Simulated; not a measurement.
Values are calculated unless marked as measured or tabulated.
Hg2+, configuration [Xe] 4f14 5d10 (the NIST ground configuration). Level of theory: scalar-relativistic Kohn-Sham, BLYP, spin-polarised, spherical densities, finite nucleus; Fermi nuclear charge, rms radius 5.4648 fm (a radial shooting solver on a logarithmic mesh with Libxc functionals).

Radial electron density D(r) = 4 pi r^2 rho(r):

| r (bohr) | D(r) (e/bohr) |
|---|---|
| 0.001952 | 28.00 |
| 0.002255 | 33.69 |
| 0.002604 | 40.22 |
| 0.003007 | 47.61 |
| 0.003473 | 55.78 |
| 0.003979 | 64.10 |
| 0.004595 | 73.31 |
| 0.005307 | 82.60 |
| 0.006129 | 91.48 |
| 0.007022 | 98.98 |
| 0.008109 | 105.4 |
| 0.009365 | 109.6 |
| 0.01082 | 111.3 |
| 0.01249 | 110.3 |
| 0.01431 | 107.4 |
| 0.01653 | 103.2 |
| 0.01909 | 99.66 |
| 0.02204 | 98.65 |
| 0.02546 | 102.0 |
| 0.02917 | 109.8 |
| 0.03368 | 122.3 |
| 0.0389 | 136.1 |
| 0.04493 | 147.0 |
| 0.05189 | 150.7 |
| 0.05944 | 145.9 |
| 0.06865 | 134.3 |
| 0.07928 | 122.4 |
| 0.09156 | 117.3 |
| 0.1057 | 122.5 |
| 0.1211 | 133.0 |
| 0.1399 | 140.3 |
| 0.1616 | 134.2 |
| 0.1866 | 114.3 |
| 0.2155 | 91.08 |
| 0.2469 | 78.43 |
| 0.2852 | 79.86 |
| 0.3293 | 88.85 |
| 0.3803 | 91.92 |
| 0.4392 | 81.91 |
| 0.5032 | 63.88 |
| 0.5812 | 44.65 |
| 0.6712 | 31.79 |
| 0.7751 | 25.71 |
| 0.8881 | 23.06 |
| 1.026 | 20.30 |
| 1.184 | 16.47 |
| 1.368 | 12.09 |
| 1.58 | 8.086 |
| 1.81 | 5.110 |
| 2.09 | 2.888 |
| 2.414 | 1.479 |
| 2.788 | 0.6715 |
| 3.22 | 0.2634 |
| 3.689 | 0.09235 |
| 4.26 | 0.02454 |
| 4.92 | 0.005021 |

D(r) has 4 maxima, at r = 0.0110, 0.0511, 0.142, 0.368 bohr, and minima at 0.0213, 0.0916, 0.261 bohr, inside which lie 1.88, 11.02, 30.06 electrons.

Time and hardware: the calculation behind this took 0.36 s of wall time on one thread of Arm Neoverse N1. The host was shared with other jobs.
